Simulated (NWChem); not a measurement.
```
                      SMILES   formula       geometry optimised at
-  -------------------------  --------  --------------------------
A  [Cr](=[S])([F])(=[S])[OH]   CrHS2OF         PBE-D3(BJ)/def2-SVP
B                Fc1coc(c1)F   C4H2F2O               PBE0/def2-SVP
C               C[Si](O)(O)S  CH6O2SSi  B3LYP/6-31G* (spherical d)
D               C=C1CC(=O)S1    C4H4OS               PBE0/def2-SVP
```

Rank by dipole moment, lowest first, as NWChem gives it at B3LYP/6-31G*. Flexible species stand in one conformer each, which need not be the lowest.

B (0.19 D), C (0.92 D), A (1.99 D), D (2.82 D)
